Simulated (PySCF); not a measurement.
# Telling isomers of C₃H₁₁ClSi₃ apart by NMR

Theoretical values (PySCF): coordinates at the GFN2-xTB level, PBE0/pcSseg-1 with gauge-including orbitals. One computed conformer, isolated molecule, non-relativistic, rapidly exchanging positions averaged.

Chemical shifts δ = σref − σ; $^{1}$H (31.72 ppm) and $^{13}$C (186.93 ppm) against TMS, all at this level. Where no couplings were computed, multiplicities follow the n + 1 count of equivalent neighbours, and m marks all less simple cases (inequivalent or close neighbours, rings, F or P nearby). Shifts are as computed. Against solution values, carbons near 30 ppm lie about +3 ppm off and those near 130 ppm about +5 ppm. Of 1309 compounds with measured shifts, 239 miss one by over three times the rms of a fit or turn the order of signals round; such compounds aren't used in these exercises.

(1) Tabulate the signals of `C[C@@H]1[SiH2]C[Si@H]1[SiH2]Cl`, `[SiH3][C@@H]1CC[Si@H]1[SiH2]Cl`, `C=C(C)[Si@@H](Cl)[SiH2][SiH3]`, `C=C(C)[SiH2][Si@H]([SiH3])Cl` and their relative energies.

(2) What is the quickest way to tell C[C@@H]1[SiH2]C[Si@H]1[SiH2]Cl from C=C(C)[Si@@H](Cl)[SiH2][SiH3]?

(3) What is the quickest way to tell [SiH3][C@@H]1CC[Si@H]1[SiH2]Cl from C=C(C)[SiH2][Si@H]([SiH3])Cl?

(4) What is the quickest way to tell C[C@@H]1[SiH2]C[Si@H]1[SiH2]Cl from C=C(C)[SiH2][Si@H]([SiH3])Cl?

Results:

(1) 
| SMILES | carbon types | δC | δH | E rel. (kcal/mol) |
| --- | --- | --- | --- | --- |
| C[C@@H]1[SiH2]C[Si@H]1[SiH2]Cl | 1×CH 1×CH2 1×CH3 | 18.2, 11.6, -9.2 | 5.35 (m, 1H), 5.30 (m, 1H), 4.99 (m, 1H), 4.88 (m, 1H), 4.70 (m, 1H), 1.33 (d, 3H), 1.16 (m, 1H), 0.62 (m, 1H), 0.49 (m, 1H) | 0.0 |
| [SiH3][C@@H]1CC[Si@H]1[SiH2]Cl | 1×CH 2×CH2 | 28.7, 11.0, 5.2 | 5.28 (m, 1H), 5.26 (m, 1H), 4.97 (m, 1H), 3.94 (d, 3H), 2.65 (m, 1H), 2.33 (m, 1H), 1.89 (m, 1H), 1.88 (m, 1H), 1.49 (m, 1H) | 13.2 |
| C=C(C)[Si@@H](Cl)[SiH2][SiH3] | 1×C 1×CH2 1×CH3 | 150.5, 136.3, 24.3 | 6.25 (br s, 1H), 5.90 (br s, 1H), 5.65 (m, 1H), 3.60 (m, 3H), 3.52 (m, 1H), 3.35 (m, 1H), 2.00 (s, 3H) | 13.5 |
| C=C(C)[SiH2][Si@H]([SiH3])Cl | 1×C 1×CH2 1×CH3 | 151.6, 137.0, 29.6 | 5.95 (br s, 1H), 5.89 (m, 1H), 5.02 (br s, 1H), 4.48 (m, 1H), 4.38 (m, 1H), 3.71 (d, 3H), 2.09 (s, 3H) | 17.1 |

Energies are electronic energies at PBE0/pcSseg-1 on these geometries, without zero-point or thermal terms, each for the one conformer computed, which needn't be the lowest.

(2) Both give the same number of carbon signals, but DEPT or the intensities differ. The first has an sp3 CH bonded to 2 Si at 11.6 ppm, the second a fully substituted alkene carbon (C) at 150.5 ppm. Their most deshielded carbons lie at 18.2 and 150.5 ppm. In the proton spectra the most deshielded non-exchanging signals are 5.35 (m, 1H) and 6.25 (br s, 1H).

(3) Both give the same number of carbon signals, but DEPT or the intensities differ. The first has an sp3 CH2 in a ring at 28.7 ppm, the second a fully substituted alkene carbon (C) at 151.6 ppm. In the proton spectra the most deshielded non-exchanging signals are 5.28 (m, 1H) and 5.95 (br s, 1H).

(4) Both give the same number of carbon signals, but DEPT or the intensities differ. The first has an sp3 CH bonded to 2 Si at 11.6 ppm, the second a fully substituted alkene carbon (C) at 151.6 ppm. Their most deshielded carbons lie at 18.2 and 151.6 ppm. In the proton spectra the most deshielded non-exchanging signals are 5.35 (m, 1H) and 5.95 (br s, 1H).

Run times: 4 timed runs behind this (PBE0/pcSseg-1 NMR shielding; inputs of 18 atoms) took 38 to 85 s of wall time each, on one thread of Arm Neoverse N1 or Arm Neoverse V1. The hosts were shared, so the times are rough.
